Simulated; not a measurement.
Reactions of FH₈N₃OSi₂ (`N[SiH](O)N[SiH](N)F`).

Gas-phase electronic energies from the program, PBE0-D4/def2-TZVP geometries. CCSD(T)/CBS adds triple-zeta CCSD(T) − MP2 to the extrapolated MP2 energy (def2 sets, frozen cores). This one scheme is used for every species. DFT in def2-TZVPP. B3LYP here is the variant with VWN-RPA as its local correlation; programs differ in this. Elements past krypton have def2 core potentials. For Br, Sb outer-core shells are correlated without core-valence functions, which leaves a few kJ/mol of doubt a bond. Scalar relativity is left out up to krypton. Each species was taken in one conformer, which may not be the lowest.

```
                                                                         reaction  CCSD(T)/CBS(def2) (kJ/mol)
   `N[Si@H](O)N[Si@@H](N)F` + `C#C[SiH2]N` → `N[SiH2]C#C[SiH](N)O` + `N[SiH](N)F`                           ?
       `N[Si@H](O)N[Si@@H](N)F` + dimethylamine → `CN(C)[SiH](N)F` + `N[SiH](N)O`                          13
`N[Si@H](O)N[Si@@H](N)F` + `N[SiH](F)S` → `N[Si@H](F)S[Si@@H](N)O` + `N[SiH](N)F`                           4
                 `N[Si@H](O)N[Si@@H](N)F` + `C=N` → `C=N[SiH](N)O` + `N[SiH](N)F`                          35
       `N[Si@H](O)N[Si@@H](N)F` + `N[SiH2]N` → `N[SiH2]N[SiH](N)O` + `N[SiH](N)F`                          -5
    `N[Si@H](O)N[Si@@H](N)F` + `[OH][SbH2]` → `N[SiH](F)[O][SbH2]` + `N[SiH](N)O`                           ?
                     `N[Si@H](O)N[Si@@H](N)F` + PH₃ → `N[SiH](F)P` + `N[SiH](N)O`                          67
                  `N[Si@H](O)N[Si@@H](N)F` + CH₃SH → `CS[SiH](N)F` + `N[SiH](N)O`                           ?
                    `N[Si@H](O)N[Si@@H](N)F` + HBr → `N[SiH](F)Br` + `N[SiH](N)O`                         -13
```

(1) Fill in the missing values. (Estimate.)

Largest T1 diagnostic: 0.014, for `[OH][SbH2]`.

Results:

(1) The program gave: `N[Si@H](O)N[Si@@H](N)F` + `C#C[SiH2]N` → `N[SiH2]C#C[SiH](N)O` + `N[SiH](N)F`: +41.2 kJ/mol; `N[Si@H](O)N[Si@@H](N)F` + `[OH][SbH2]` → `N[SiH](F)[O][SbH2]` + `N[SiH](N)O`: -47.1 kJ/mol; `N[Si@H](O)N[Si@@H](N)F` + CH₃SH → `CS[SiH](N)F` + `N[SiH](N)O`: +21.2 kJ/mol.

Wall times of runs on species here (2 to 15 atoms): PBE0-D4/def2-TZVPP single point (21 runs), 0.35 to 7 s each on 2 to 4 threads, plus one NVIDIA H100 GPU for 5 of the runs; CCSD(T)/def2-TZVPP single point (21 runs), 0.89 s to 5.7 min each on 2 to 4 threads, plus one NVIDIA H100 GPU for 7 of the runs; PBE0-D4/def2-TZVP relaxation (21 runs), 2.5 s to 2.3 min each on 2 to 4 threads, plus one NVIDIA H100 GPU for 5 of the runs; PBE0-D4/def2-TZVP vibrational analysis (14 runs), 3.5 s to 3.6 min each on 2 to 4 threads. They ran on various AMD EPYC, Arm Neoverse and Intel Xeon processors (where recorded). Some hosts and some GPUs were shared, so the times are rough. The program was a development build.
